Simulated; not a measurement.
Cost and result for the atomization energy of `C=C1[SiH2][SiH2]S1` (11 atoms, 11 bonds).

```csv
atom,x (Å),y (Å),z (Å)
C1,-0.155,-2.083,-0.698
C2,-0.204,-0.868,-0.162
Si3,0.271,0.820,-0.843
Si4,0.027,1.463,1.380
S5,-0.776,-0.545,1.500
H6,0.191,-2.219,-1.717
H7,-0.451,-2.976,-0.155
H8,-0.771,1.377,-1.748
H9,1.588,0.881,-1.533
H10,1.245,1.650,2.212
H11,-0.966,2.499,1.764
```

Total charge 0; spin multiplicity 1. All single points use the PBE0-D4/def2-TZVP geometry. Program: an electronic-structure code. All runs use 4 threads of an Arm Neoverse V1 on a shared host. Times are those of one run each, without the atoms' runs, and a repeat can differ threefold. Electronic energies, without spin–orbit coupling; frozen cores. CCSD(T)/CBS adds CCSD(T) − MP2 in def2-TZVPP to the MP2 limit, and its time is that of the two runs behind it. T1 = 0.014; the RHF reference is unstable towards UHF. B3LYP takes the VWN-RPA correlation (the form of Gaussian; ORCA's B3LYP/G).

CCSD(T)/CBS is a level of theory with its own doubt, some kJ/mol a heavy atom from the limit and from the frozen cores, so smaller differences don't rank the functionals.

```csv
level,functions,atomization (kJ/mol),difference from CCSD(T)/CBS,per bond
CCSD(T)/def2-TZVPP,272,3777.8,-111.7,-10.1
MP2/def2-QZVPP,504,3889.2,-0.3,0.0
ωB97M-V/def2-TZVPP (with forces),272,3902.2,12.7,1.2
ωB97X-V/def2-TZVPP,272,3917.4,27.9,2.5
PBE-D4/def2-TZVPP (with forces),272,3957.9,68.4,6.2
r2SCAN-D4/def2-TZVPP (with forces),272,3912.2,22.7,2.1
PBE0-D4/def2-TZVPP,272,3908.2,18.7,1.7
B2PLYP/def2-TZVPP,272,3830.8,-58.7,-5.3
CCSD(T)/CBS(def2),–,3889.5,0.0,0.0
B3LYP-D4/def2-TZVPP (with forces),272,3883.4,-6.1,-0.5
```

**Question.** Order the runs by time, with rough figures. (Best estimate.)

**Answer.** The calculation gave: PBE-D4/def2-TZVPP (with forces) 3.1 s; PBE0-D4/def2-TZVPP 4.1 s; r2SCAN-D4/def2-TZVPP (with forces) 6.5 s; B3LYP-D4/def2-TZVPP (with forces) 7 s; B2PLYP/def2-TZVPP 7.5 s; ωB97X-V/def2-TZVPP 11 s; ωB97M-V/def2-TZVPP (with forces) 15 s; MP2/def2-QZVPP 32 s; CCSD(T)/def2-TZVPP 2.8 min; CCSD(T)/CBS(def2) 3.4 min.

From PBE to PBE0 (25 % exact exchange), in def2-TZVPP and without D4, the atomization energy moves by −44.8 kJ/mol: exact exchange takes away binding that semilocal exchange gives to molecules. In def2-TZVPP, CCSD(T) changes the Hartree–Fock value by +929.6 kJ/mol (the triples alone add +67.1 kJ/mol) and MP2 changes it by +975.2 kJ/mol; breaking electron pairs costs correlation energy, which Hartree–Fock lacks. The D4 term adds +54.4 kJ/mol with B3LYP and +28.4 kJ/mol with PBE0; it sums over pairs of atoms, weighted by their polarisabilities, and B3LYP, whose exchange is more repulsive, gets the larger term.
